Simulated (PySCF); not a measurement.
**Computed structure and properties of [Ra(HCN)]2+**

System: [Ra(HCN)]2+ (singlet); start: template (C∞v). Method: PySCF 2.14.0, RKS PBE0, Ra CRENBL with ECP78, N def2-SVP, C def2-SVP, H def2-SVP; non-relativistic Hamiltonian with scalar-relativistic core potentials where named; density fitting; no spin-orbit coupling.

Input of the relaxation:

```python
mol = gto.M(atom='''
Ra     0.00000    -0.00000    -0.37239
N      0.00000     0.00000     2.51761
C      0.00000     0.00000     3.67761
H      0.00000     0.00000     4.74761''',
    basis={'Ra': 'CRENBL', 'N': 'def2-SVP', 'C': 'def2-SVP', 'H': 'def2-SVP'},
    ecp={'Ra': 'CRENBL'},
    charge=2, spin=0)
mf = dft.RKS(mol, xc='PBE0')
mf.grids.atom_grid = (50, 194)
mf = mf.density_fit()  # fitting sets: Ra AutoAux, N def2-universal-JKFIT, C def2-universal-JKFIT, H def2-universal-JKFIT
mf.conv_tol = 1e-08; mf.max_cycle = 55
mf.kernel(dm0)  # dm0: converged density of the start geometry
# quasi-Newton relaxation in Cartesian coordinates to a largest gradient under 0.00045 Eh/bohr, steps kept in the point group
```

Run from Python with OMP_NUM_THREADS=2; the lines above give its settings. Where DIIS fails, smearing, a level shift and second-order steps follow.
It took 5.4 s on 2 threads of Arm Neoverse V2, with other jobs on the host, from the converged density of the start.

Course of the relaxation:

| step | energy above end (eV) | largest force component within the symmetry (eV/Å) |
| --- | --- | --- |
| 0 | 0.0417 | 1.866 |
| 1 | 0.0238 | 1.505 |
| 2 | 0.0104 | 0.350 |
| 3 | 0.0021 | 0.203 |
| 4 | 0.0000 | 0.076 |
| 5 | 0.0000 | 0.010 |

Relaxed geometry (C∞v):

```xyz
4

Ra    0.0000    0.0000   -0.2833
N     0.0000    0.0000    2.4854
C     0.0000    0.0000    3.6382
H     0.0000    0.0000    4.7301
```

```tsv
contact	Å
Ra1–N2 (HCN)	2.769
```

On the finer grid (75, 302):

| Quantity | Value |
| --- | --- |
| HOMO | -19.40 eV |
| LUMO | -10.24 eV |
| Dipole about the centre of mass | 3.25 D |
| Set of Mulliken populations of Ra1 outside the core potential | s 2.03, p 6.02, d 0.09 |
| D3(BJ) dispersion energy (not in the energies) | -0.077 eV |

```json
{"atom": "Ra1", "Mulliken (e)": "1.85", "Löwdin (e)": "1.74", "spin (e)": "0.00"}
{"atom": "N2", "Mulliken (e)": "-0.23", "Löwdin (e)": "-0.12", "spin (e)": "0.00"}
{"atom": "C3", "Mulliken (e)": "0.16", "Löwdin (e)": "0.26", "spin (e)": "0.00"}
{"atom": "H4", "Mulliken (e)": "0.22", "Löwdin (e)": "0.12", "spin (e)": "0.00"}
```

On the grid (50, 194), as all that follows. Harmonic modes: a minimum; lowest 183 cm⁻¹ (negative: unstable), highest 3373 cm⁻¹, zero-point energy 0.489 eV.

Taking off one HCN (charge 0, singlet; the rest: singlet) in vacuum, both parts rigid, costs 2.00 eV; the small basis without counterpoise inflates it. Parting with an electron moved from the ligand to the metal can be far cheaper, even downhill.

Rigid scan of HCN along the line from its metal:

```csv
distance to N2 (Å),energy (eV)
2.47,0.303
2.57,0.118
2.67,0.026
2.77,0.000
2.87,0.020
2.97,0.071
3.17,0.222
```

One start shape was tried, so this needn't be the lowest isomer.
